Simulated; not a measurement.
All-electron atom: W IV in [Kr] 4d10 4f14 5s2 5p5 5d3 6s1 (not the ground configuration). Calculated with a radial shooting solver on a logarithmic mesh with Libxc functionals: Dirac Kohn-Sham, exchange-only B88, spin-unpolarised, spherical densities, point nucleus; open shells fill j = l - 1/2 first.

X-ray form factor f0, the Fourier transform of the density (f0(0) = 71):

sin(theta)/lambda (1/angstrom)  f0 (electrons)
0.05                                    70.278
0.1                                     68.286
0.15                                    65.439
0.2                                     62.167
0.25                                    58.779
0.3                                     55.442
0.4                                     49.209
0.5                                     43.713
0.6                                     38.961
0.8                                     31.306
1                                       25.585
1.25                                    20.632
1.5                                     17.508
2                                       13.866

Timing: the calculation behind this took 0.31 s of wall time on one thread of Intel Xeon Platinum 8259CL. The host was shared, so the time is rough.
